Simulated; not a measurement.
All-electron atom: Cm49+ in [Kr] 4d10 4f0.75 5s0.25 (fractional occupations, a model configuration).

Method: Dirac Kohn-Sham, BLYP, spin-unpolarised, spherical densities, point nucleus; open shells fill j = l - 1/2 first; computed with a radial shooting solver on a logarithmic mesh with Libxc functionals.

Energy parts (Ry):
total: -59502.2569
kinetic: 75739.9907
electron-nucleus: -147428.5661
Hartree: 13032.0889
exchange-correlation: -845.7705

Orbitals (lengths in bohr, moments of r in powers of bohr):
| orbital | occ. | eigenvalue (Ry) | <1/r> | <r^4> | small-component weight |
|---|---|---|---|---|---|
| 1s1/2 | 2 | -9627.446 | 133.4 | 1.549e-07 | 1.41e-01 |
| 2s1/2 | 2 | -1966.738 | 34.02 | 0.00002056 | 3.36e-02 |
| 2p1/2 | 2 | -1904.206 | 33.86 | 0.00001163 | 3.37e-02 |
| 2p3/2 | 4 | -1555.414 | 23.94 | 0.00002367 | 2.79e-02 |
| 3s1/2 | 2 | -628.7874 | 12.38 | 0.0007089 | 1.17e-02 |
| 3p1/2 | 2 | -600.9308 | 12.25 | 0.0005959 | 1.17e-02 |
| 3p3/2 | 4 | -518.3922 | 9.641 | 0.0009822 | 1.00e-02 |
| 3d3/2 | 4 | -475.9365 | 9.518 | 0.0006099 | 9.87e-03 |
| 3d5/2 | 6 | -459.5941 | 9.019 | 0.0007007 | 9.47e-03 |
| 4s1/2 | 2 | -273.2030 | 5.674 | 0.01133 | 4.91e-03 |
| 4p1/2 | 2 | -260.6755 | 5.575 | 0.01104 | 4.82e-03 |
| 4p3/2 | 4 | -234.8891 | 4.676 | 0.01626 | 4.26e-03 |
| 4d3/2 | 4 | -215.8187 | 4.545 | 0.01483 | 4.08e-03 |
| 4d5/2 | 6 | -210.7729 | 4.371 | 0.01636 | 3.95e-03 |
| 4f5/2 | 0.75 | -187.8601 | 4.183 | 0.01165 | 3.64e-03 |
| 4f7/2 | 0 | -186.3035 | 4.119 | 0.01216 | 3.59e-03 |
| 5s1/2 | 0.25 | -150.5905 | 3.100 | 0.1035 | 2.46e-03 |
| 5p1/2 | 0 | -144.6511 | 3.040 | 0.1071 | 2.41e-03 |
| 5p3/2 | 0 | -134.2124 | 2.667 | 0.1449 | 2.19e-03 |
| 5d3/2 | 0 | -125.1612 | 2.582 | 0.1502 | 2.09e-03 |
| 5d5/2 | 0 | -123.0707 | 2.508 | 0.1616 | 2.04e-03 |
| 5f5/2 | 0 | -112.6564 | 2.392 | 0.1556 | 1.87e-03 |
| 5f7/2 | 0 | -111.9990 | 2.365 | 0.1601 | 1.85e-03 |
| 6s1/2 | 0 | -96.73590 | 1.951 | 0.5966 | 1.47e-03 |

The highest occupied level is 5s1/2 at -2048.9 eV. The configuration is held as typed, so some empty levels lie below it. Summed over all electrons, <r^2> = 2.358 bohr^2, which gives a Langevin (diamagnetic) susceptibility term of -1.87 x 10^-6 cm^3/mol.

Cost: the calculation behind this took 0.19 s of wall time on one thread (processor not recorded).
